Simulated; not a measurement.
Series: H-ended zinc-blende SiC [110] rods of face-fused cages. Gas-phase values, no solvent. Each species was relaxed from one start; no search for lower structures was made at this level.

Computed with PBE-D3(BJ)/def2-SVP run with an electronic-structure code.

```tsv
species	vertical ionisation energy (Delta-SCF) (eV)	LUMO (eV)
C7Si7H20 rod of 2 cages	8.35	[?]
C11Si11H28 rod of 4 cages	[?]	-0.98
C15Si15H36 rod of 6 cages	7.40	-1.16
C19Si19H44 rod of 8 cages	7.16	-1.28
C23Si23H52 rod of 10 cages	6.97	-1.35
```

Q: Fill in the missing entries.

A: 
- C7Si7H20 rod of 2 cages, LUMO (eV): -0.66
- C11Si11H28 rod of 4 cages, vertical ionisation energy (Delta-SCF) (eV): 7.77
